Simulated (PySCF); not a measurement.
Ionisation energy of U(78+) by level of theory

U(78+) [Ne] 3s2 3p2 (3P) → U(79+) [Ne] 3s2 3p1 (2P), as a difference of total energies. Computed with PySCF 2.14 in an even-tempered Gaussian basis (16 s from 27 bohr⁻², ratio 2.5; 13 p from 36 bohr⁻², ratio 2.5; 4 d from 130 bohr⁻², ratio 2.7; 4 f from 200 bohr⁻², ratio 2.7), with scalar relativity by spin-free X2C-1e. Correlated levels: outer shells: 1s2 frozen; virtual orbitals above 40 to 60 times the deepest correlated orbital energy dropped. The calculations carry no spin-orbit coupling.

```json
{"method": "UHF", "ionisation energy (eV)": "10701.5"}
{"method": "MP2 (outer shells)", "ionisation energy (eV)": "10702.4"}
{"method": "SCS-MP2 (outer shells)", "ionisation energy (eV)": "10702.1"}
{"method": "CCSD (outer shells)", "ionisation energy (eV)": "10702.4"}
{"method": "CCSD(T) (outer shells)", "ionisation energy (eV)": "10702.4"}
```

Spin-orbit coupling is strong in these open shells (close to jj coupling). The scalar numbers leave it out and a first-order estimate fails, so it can dominate the gap to the real levels.

Breit and QED terms and the two-electron picture change are absent.

For comparison: 11410 ± 120 eV (theoretical estimate listed by NIST; NIST Atomic Spectra Database, ionization energies).
